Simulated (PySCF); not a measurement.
Substituent chemical shifts

Parent skeleton `[CH2:1]=[N:2][CH2:3][SiH2:4][SiH2:5][OH:6]`; one hydrogen on atom 5 is replaced by X. Hydrogens on one atom are averaged.

[PySCF: GIAO PBE0/pcSseg-1 shieldings; geometry: GFN2-xTB; rapidly exchanging positions averaged; gas phase; one conformer; no relativistic terms]

δ = σ(ref) − σ, references computed at the same level: TMS for 13C and 29Si and 1H; 15N vs NH3; H2O for 17O.

Parent (X = H): C1 155.2, N2 387.3, C3 54.4, Si4 -74.3, Si5 -36.5, O6 6.9, H(C1) 7.35, H(C3) 4.04, H(Si4) 3.81 ppm. Effects are Δδ = δ(X) − δ(H), positive for deshielding.

Task: Give Δδ (ppm) for X = NHCOCH3, CHO, CN, COOH, NHSiH3, OCH3, vinyl, CH2SiH3, COCH3.

Result: 
```
      X                       SMILES    C1     N2    C3    Si4    Si5     O6  H(C1)  H(C3)  H(Si4)
NHCOCH3  C=NC[SiH2][Si@@H](O)NC(C)=O  -3.0   +7.0  +6.4  -11.6  +15.9  +45.2  -0.16  -0.58   +0.31
    CHO      C=NC[SiH2][Si@@H](O)C=O  -1.3  +14.6  -1.6   +3.6   +7.6  -11.4  +0.05  -0.28   +0.17
     CN       C=NC[SiH2][Si@H](O)C#N  +1.8   -4.5  -0.6   +2.0  -10.5  +28.4  +0.03  +0.04   +0.12
   COOH    C=NC[SiH2][Si@H](O)C(=O)O  +0.6   -2.2  +0.1   +1.5   +4.8  +23.0  +0.03  +0.06   +0.07
 NHSiH3  C=NC[SiH2][Si@@H](O)N[SiH3]  -3.3  +22.0  -4.4  +11.2  +29.0  +26.6  -0.04  -0.51   -0.05
   OCH3        C=NC[SiH2][Si@H](O)OC  -1.1   +6.9  -2.3   -1.4  +21.6  +57.4  -0.11  -0.21   -0.17
  vinyl       C=C[Si@H](O)[SiH2]CN=C  -0.4   +1.1  -1.0   -0.2   +8.8  +16.6  +0.01  -0.07   -0.04
CH2SiH3  C=NC[SiH2][Si@@H](O)C[SiH3]  -0.4   +2.3  -1.2   -0.6  +23.2  +32.5  -0.01  -0.08   -0.01
  COCH3   C=NC[SiH2][Si@@H](O)C(C)=O  -1.6  +13.8  -1.5   +6.2   +2.8  -12.0  +0.02  -0.26   +0.15
```

Task: Which position responds most, and to which substituents?

Result: O6: from -12.0 ppm with COCH3 to +57.4 ppm with OCH3.

Unscaled 17O shifts of doubly bonded oxygen tend to come out too high, by tens of ppm or more. Experimental scales use liquid or dissolved standards, which lie at an offset from isolated NH3 (liquid NH3: subtract about 20 ppm) and H2O (liquid H2O: subtract about 36 ppm). Unscaled 15N shifts of sp2 nitrogen come out 20 to 40 ppm too high even then.

Timing: 10 timed runs behind this (PBE0/pcSseg-1 NMR shielding; inputs of 15 to 22 atoms) took 16 to 72 s of wall time each (median 50 s), on one thread of Arm Neoverse V1 or Arm Neoverse V2. The hosts were shared with other jobs, which can slow a run.
